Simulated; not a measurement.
Reactions of CH₄InNO₂ (`N=C(O)[O][InH2]`).

Program: an electronic-structure code. Geometries: PBE0-D4/def2-TZVP. ΔE: electronic, gas phase. CCSD(T)/CBS adds triple-zeta CCSD(T) − MP2 to the extrapolated MP2 energy (def2 sets, frozen cores). This one scheme is used for every species, atoms too. DFT in def2-TZVPP. No spin–orbit coupling; open shells (•) take unrestricted orbitals. Spin–orbit coupling would lower the free atoms: a little for C, O; strongly for In. def2 core potentials past Kr. Bonds to Ga, Ge, In are less sure, by a few kJ/mol each and by 10 to 20 or more in all where they break to atoms, as the def2 sets lack core-valence functions. Scalar relativity is left out up to krypton. Each species was taken in one conformer, which may not be the lowest.

```
                                                                reaction  CCSD(T)/CBS(def2) (kJ/mol)
                      `N=C(O)[O][InH2]` + H₂O → `[OH][InH2]` + `N=C(O)O`                           ?
               `N=C(O)[O][InH2]` + `N=C=O` → `O=C=[N][InH2]` + `N=C(O)O`                         -20
                  `N=C(O)[O][InH2]` + CH₃NH₂ → `C[NH][InH2]` + `N=C(O)O`                          39
                         `N=C(O)[O][InH2]` → C• + 4 H• + In• + N• + 2 O•                        3119
           `N=C(O)[O][InH2]` + `O[SiH3]` → `[SiH3][O][InH2]` + `N=C(O)O`                          -2
    `N=C(O)[O][InH2]` + `C[NH][GeH3]` → `C[N]([GeH3])[InH2]` + `N=C(O)O`                           ?
                   `N=C(O)[O][InH2]` + CH₃SH → `N=C(O)CS` + `[OH][InH2]`                           3
`N=C(O)[O][InH2]` + `[NH2][GaH][OH]` → `[OH][GaH][NH][InH2]` + `N=C(O)O`                          24
```

(1) Fill in the missing values. (An estimate is asked.)

Largest T1 diagnostic: 0.018, for `N=C=O`.

## Answers

(1) The calculation gave: `N=C(O)[O][InH2]` + H₂O → `[OH][InH2]` + `N=C(O)O`: +23.5 kJ/mol; `N=C(O)[O][InH2]` + `C[NH][GeH3]` → `C[N]([GeH3])[InH2]` + `N=C(O)O`: +24.2 kJ/mol.

Wall times of runs on species here (3 to 12 atoms): PBE0-D4/def2-TZVPP single point (16 runs), 0.2 to 4 s each on 2 to 4 threads, plus one NVIDIA H100 GPU for one of the runs; PBE0-D4/def2-TZVP vibrational analysis (15 runs), 0.8 s to 3 min each on 2 to 4 threads, plus one NVIDIA H100 GPU for 2 of the runs. They ran on various AMD EPYC, Arm Neoverse and Intel Xeon processors (where recorded). Some hosts and some GPUs were shared with other jobs. The program was a development build.
